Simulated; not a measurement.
Consider the formal exchange of groups at the Si–C bond: `O[SiH](O)C[SiH](O)Cl` + `O[SiH3]` → `O[SiH2][SiH](O)Cl` + `C[SiH](O)O`.

Program: an electronic-structure code. Geometries: PBE0-D4/def2-TZVP. ΔE: electronic, gas phase. CCSD(T)/CBS adds triple-zeta CCSD(T) − MP2 to the extrapolated MP2 energy (def2 sets, frozen cores). DFT in def2-TZVPP. One conformer a species, not always the lowest.

```json
{"level": "r2SCAN-D4", "ΔE (eV)": "0.51"}
{"level": "PBE0-D4", "ΔE (eV)": "0.46"}
{"level": "MP2/def2-TZVPP", "ΔE (eV)": "0.64"}
{"level": "CCSD(T)/def2-TZVPP", "ΔE (eV)": "0.57"}
{"level": "HF/def2-QZVPP", "ΔE (eV)": "0.46"}
{"level": "MP2/def2-QZVPP", "ΔE (eV)": "0.63"}
{"level": "HF/CBS(def2)", "ΔE (eV)": "0.46"}
{"level": "CCSD/CBS(def2)", "ΔE (eV)": "0.53"}
```

**Question.** What does CCSD(T)/CBS give? (An estimate is asked.)

**Answer.** The calculation gave: +0.55 eV. The listed levels differ from it by -0.04, -0.09, 0.09, 0.02, -0.09, 0.08, -0.09, -0.02 eV.

Largest T1 diagnostic among the species: 0.011.

From PBE to PBE0 (25 % exact exchange), in def2-TZVPP and without D4, ΔE moves by +0.06 eV. The D4 term adds +0.11 eV with B3LYP and +0.06 eV with PBE0; it sums over pairs of atoms, weighted by their polarisabilities, and B3LYP, whose exchange is more repulsive, gets the larger term. In def2-TZVPP, CCSD(T) changes the Hartree–Fock value by +0.11 eV (the triples alone add +0.02 eV) and MP2 changes it by +0.18 eV.

B3LYP here is the variant with VWN-RPA as its local correlation; programs differ in this.

CCSD(T)/CBS has its own doubt, a few kJ/mol and more with outer-core shells, so smaller differences from it don't rank the levels.

Wall-clock times of runs on species here (6 to 14 atoms): PBE0-D4/def2-TZVPP single point (4 runs), 1 to 9.5 s each on 2 to 4 threads, plus one NVIDIA H100 GPU for one of the runs; PBE0-D4/def2-TZVP vibrational analysis (2 runs), 22 s to 1.9 min each on 2 threads. They ran on AMD EPYC 7R13 or Arm Neoverse V2 (where recorded). Some hosts and some GPUs were shared, and the program was a development build.
